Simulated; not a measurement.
Reactions of CH5FSeSn (`[CH3][SnH]([F])[SeH]`).

Program: an electronic-structure code. Geometries: PBE0-D4/def2-TZVP. ΔE: electronic, gas phase. CBS: MP2 limit from def2 TZ/QZ plus the TZ coupled-cluster correction, frozen cores. This one scheme is used for every species. DFT in def2-TZVPP. Elements past krypton have def2 core potentials. For Br, Se, Sn outer-core shells are correlated without core-valence functions, which leaves a few kJ/mol of doubt a bond. Scalar relativity is left out up to krypton. Each species was taken in one conformer, which may not be the lowest.

| reaction | B2PLYP (kJ/mol) | CCSD(T)/CBS(def2) (kJ/mol) |
| --- | --- | --- |
| `[CH3][SnH]([F])[SeH]` + NH₃ → `[CH3][SnH]([NH2])[F]` + H₂Se | 82 | 85 |
| `[CH3][SnH]([F])[SeH]` + HCl → `[F][SnH]([Cl])[SeH]` + CH₄ | -104 | -98 |
| `[CH3][SnH]([F])[SeH]` + `[OH][SnH3]` → `[OH][SnH2][SeH]` + `[CH3][SnH2][F]` | 0 | 0 |
| `[CH3][SnH]([F])[SeH]` + H₂ → `[CH3][SnH2][F]` + H₂Se | 64 | 74 |
| `[CH3][SnH]([F])[SeH]` + `[BH2][AlH][OH]` → `[OH][AlH][BH][SeH]` + `[CH3][SnH2][F]` | -25 | -23 |
| `[CH3][SnH]([F])[SeH]` + HBr → `[CH3][SnH]([F])[Br]` + H₂Se | -28 | -26 |
| `[CH3][SnH]([F])[SeH]` → `[CH3][Sn][F]` + H₂Se | 88 | 111 |
| `[CH3][SnH]([F])[SeH]` + H₂ → `[CH3][SnH2][SeH]` + H–F | 51 | 48 |
| `[CH3][SnH]([F])[SeH]` + CH₃OH → `C[O][SnH]([CH3])[SeH]` + H–F | 43 | 32 |
| `[CH3][SnH]([F])[SeH]` + `BCN=C` → `BC/N=C/[SeH]` + `[CH3][SnH2][F]` | 111 | 121 |

Largest T1 diagnostic: 0.015, for `[CH3][Sn][F]`.

Wall-clock times of runs on species here (2 to 13 atoms): PBE0-D4/def2-TZVPP single point (22 runs), 0.05 to 5 s each on 2 to 4 threads, plus one NVIDIA H100 GPU for one of the runs; PBE0-D4/def2-TZVP vibrational analysis (20 runs), 0.15 s to 2.2 min each on 2 to 4 threads. They ran on various AMD EPYC, Arm Neoverse and Intel Xeon processors (where recorded). Some hosts and some GPUs were shared, so the times are rough. The program was a development build.
